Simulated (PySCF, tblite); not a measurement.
Isomers of C6H13ClSi2, one GFN2-xTB conformer each. Single-point energies are computed at PBE0/pcSseg-1 (PySCF, gas phase, no added dispersion term), electronic only.

Task: Rank them by PBE0/pcSseg-1 energy, lowest first (kcal/mol).
A. `[CH2:1]=[C:2]([Cl:3])[C@H:4]1[CH2:5][CH2:6][CH2:7][SiH2:8][SiH2:9]1` with C1–C2–C4–C5 131°, C2–C4–C5–C6 -165°, C4–C5–C6–C7 -81°, C5–C6–C7–Si8 66°, C6–C7–Si8–Si9 -45°
B. `[CH3:1][C:2]1=[CH:3][SiH2:4][C@H:5]1[CH2:6][CH2:7][SiH2:8][Cl:9]` with Si4–C5–C6–C7 -73°, C5–C6–C7–Si8 177°, C6–C7–Si8–Cl9 54°
C. `[CH2:1]=[C:2]=[C:3]([SiH2:4][CH3:5])[Si@@H:6]([Cl:7])[CH2:8][CH3:9]` with C2–C3–Si4–C5 120°, C2–C3–Si6–Cl7 -103°, C3–Si6–C8–C9 62°
D. `[CH3:1][C@@:2]1([CH2:3][SiH3:4])[CH:5]=[C:6]([Cl:7])[CH2:8][SiH2:9]1` with C1–C2–C3–Si4 167°
E. `[CH3:1][C@@H:2]([Cl:3])[SiH2:4][C@H:5]1[CH:6]=[CH:7][SiH2:8][CH2:9]1` with C1–C2–Si4–C5 157°, C2–Si4–C5–C6 -60°, Si4–C5–C6–C7 111°, C6–C7–Si8–C9 7°, C7–Si8–C9–C5 -14°, Si4–C5–C9–Si8 -104°

Result: C (0.0), B (6.1), E (22.3), A (23.5), D (26.4).

As drawn, the lowest has cumulated double bonds, which the highest lacks. Neighbours under 2.5 kcal/mol apart (C[C@@H](Cl)[SiH2][C@H]1C=C[SiH2]C1 and C=C(Cl)[C@H]1CCC[SiH2][SiH2]1) can change places with a better method, another conformer or zero-point energy. GFN2-xTB itself gives, in the same order: 18.2, 0.0, 21.4, 16.2, 7.1. GFN2-xTB puts CC1=C[SiH2][C@H]1CC[SiH2]Cl lowest instead; measured from each level's own lowest isomer, the values differ by up to 19.3 kcal/mol (C[C@@]1(C[SiH3])C=C(Cl)C[SiH2]1: 7.1 against 26.4).

Task: Which frontier levels, dipoles and rotational constants go with these structures?

Result: 
```csv
SMILES,"HOMO (eV, PBE0/pcSseg-1)",LUMO (eV),dipole (D),"A, B, C (MHz)"
C=C=C([SiH2]C)[Si@@H](Cl)CC,-7.20,-0.67,1.48,"1006, 763.1, 527.7"
CC1=C[SiH2][C@H]1CC[SiH2]Cl,-7.29,0.06,1.18,"1815, 422.7, 356.0"
C[C@@H](Cl)[SiH2][C@H]1C=C[SiH2]C1,-7.14,-0.29,1.98,"1417, 726.7, 614.4"
C=C(Cl)[C@H]1CCC[SiH2][SiH2]1,-7.03,-0.32,1.67,"1728, 601.2, 544.1"
C[C@@]1(C[SiH3])C=C(Cl)C[SiH2]1,-7.10,0.08,1.98,"1180, 737.2, 617.0"
```

Task: What happens when harmonic zero-point energies from GFN2-xTB frequencies are added?

Result: 
| SMILES | ZPE (kcal/mol) | electronic (kcal/mol) | with ZPE (kcal/mol) |
| --- | --- | --- | --- |
| C=C=C([SiH2]C)[Si@@H](Cl)CC | 102.7 | 0.0 | 0.0 |
| CC1=C[SiH2][C@H]1CC[SiH2]Cl | 103.8 | 6.1 | 7.2 |
| C[C@@H](Cl)[SiH2][C@H]1C=C[SiH2]C1 | 103.7 | 22.3 | 23.3 |
| C=C(Cl)[C@H]1CCC[SiH2][SiH2]1 | 104.5 | 23.5 | 25.3 |
| C[C@@]1(C[SiH3])C=C(Cl)C[SiH2]1 | 102.1 | 26.4 | 25.7 |

The zero-point energies span 2.4 kcal/mol. The order is unchanged.

Wall times with 22 atoms in the input: PBE0/pcSseg-1 NMR shielding in PySCF (5 runs), 46 to 88 s each. They ran on one thread of various Arm Neoverse and Intel Xeon processors. The hosts were shared with other jobs, which can slow a run.
